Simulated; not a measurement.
Several starts with the same atoms were relaxed. Al(OH)3. Multiplicity 1 throughout.

Each start was first relaxed at a cheaper level, as named. Atoms are numbered as in the pre-relaxed start A:

```xyz
7

Al     0.0005     0.0000     0.0004
O     -0.8525     0.0000     1.4800
H     -1.8197     0.0000     1.4839
O     -0.8559     0.0000    -1.4772
H     -0.3780     0.0000    -2.3180
O      1.7083     0.0000    -0.0018
H      2.1972     0.0000     0.8327
```
Charge 0, spin multiplicity 1.

Calculation: frozen-core MP2/def2-TZVP, restricted.

```
                                                start                                                                                                                           first stationary point                                                              final structure  point group  ΔE (kcal/mol)
-  --------------------------------------------------  -----------------------------------------------------------------------------------------------------------------------------------------------  ---------------------------------------------------------------------------  -----------  -------------
A            T-shaped; pre-relaxed with PBE/def2-TZVP                                                                                                                                          minimum                                                  same bonds, trigonal planar          C3h            0.0
B     trigonal planar; pre-relaxed with PBE/def2-TZVP                                                                                                                                          minimum  same bonds, trigonal planar; against A: another conformation or arrangement           Cs            1.7
C  trigonal pyramidal; pre-relaxed with PBE/def2-TZVP  first-order saddle (Cs; trigonal planar; against the end: sorted bond angles differing by up to 8°; H–O–Al–O torsions 1/92/177° against 0/180°)  same bonds, trigonal planar; against A: another conformation or arrangement           Cs            1.7
```

A symmetric start tends to keep its symmetry and may stop on a saddle point; such points were followed down their imaginary modes. ΔE is the electronic energy of the final structure above the lowest one found. Bonds are judged by distance (1.2 times the sum of covalent radii, 1.32 for bridging hydrogen, 1.5 where pieces are held stiffly; atoms across a flat four-ring of two O, N, S or halogen bridges, and doubly bridged s-block atoms, are not joined). These are local relaxations, not a global search.
